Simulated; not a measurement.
# Interaction energy ladder

The pair of CO2 (SMILES O=C=O, atoms 1–3) and AsH3 (SMILES [AsH3], atoms 4–7), both closed shells, in one local arrangement (a lower one may exist), relaxed at PBE0-D4/def2-TZVP:

O1  (1.158, -0.304, -2.349)
C2  (0.011, -0.167, -2.416)
O3  (-1.135, -0.032, -2.498)
As4  (-0.066, 0.090, 1.190)
H5  (0.781, 1.136, 1.898)
H6  (-1.241, 0.311, 2.128)
H7  (0.493, -1.034, 2.047)
(Å)

Basis: def2-TZVPPD, with def2-QZVPPD for the basis limit; cores frozen in the correlated methods. Filled d shells of the heavier atoms are correlated. The def2 sets are not built for correlating such inner shells, so the correlated values are less sure here. B3LYP uses VWN-RPA correlation. Extrapolation: Hartree–Fock as exp(−7.88 √X), correlation as X^−2.97. Interaction energies count from these two fragments, frozen as in the pair, with the counterpoise correction; negative means bound.

(1) What is the interaction energy by CCSD(T) at an estimated basis limit (MP2 extrapolated from triple and quadruple zeta, plus CCSD(T) − MP2 in triple zeta)? (To be estimated.)

(2) Which atoms make the shortest contact between the fragments?

No T1 diagnostic of these runs exceeds 0.019.

## Answers

(1) The calculation gives: -5.5 kJ/mol. Hartree–Fock alone gives 0.8 kJ/mol at the basis limit, so without correlation the pair would not bind at this distance. It counts from the two fragments frozen as in the pair.

The same quantity by other methods in triple zeta, and each one's difference from that estimate:
| method | E_int (kJ/mol) | difference |
| --- | --- | --- |
| PBE-D4 | -6.6 | -1.0 |
| revPBE-D4 | -5.3 | 0.2 |
| BLYP-D4 | -5.5 | 0.0 |
| r2SCAN-D4 | -5.0 | 0.5 |
| B97M-V | -5.3 | 0.2 |
| PBE0-D4 | -6.2 | -0.7 |
| B3LYP-D4 | -6.0 | -0.5 |
| HSE06-D4 | -6.2 | -0.7 |
| wB97X-V | -5.7 | -0.2 |
| wB97M-V | -5.6 | -0.1 |
| B2PLYP | -2.3 | 3.2 |
| HF | 0.8 | 6.3 |
| MP2 | -4.9 | 0.6 |
| CCSD | -3.6 | 2.0 |
| CCSD(T) | -4.5 | 1.1 |
Differences are method less estimate.

(2) C2 and As4, 3.62 Å apart.

Basis-set superposition shift (counterpoise-corrected less uncorrected): CCSD(T) 2.0; MP2 2.1; HF 0.5; PBE0-D4 0.5; wB97M-V 0.7 kJ/mol.

For scale, one of the runs: CCSD(T)/def2-TZVPPD, 222 basis functions, launched by `dft run in.yaml --threads 4 --pin off --events-out ev --progress --plain --max-ram 9574MiB`. Time: 2 min of wall clock on 4 CPU threads of an Arm Neoverse V2; the host was shared. Peak host memory: 3.6 GiB.
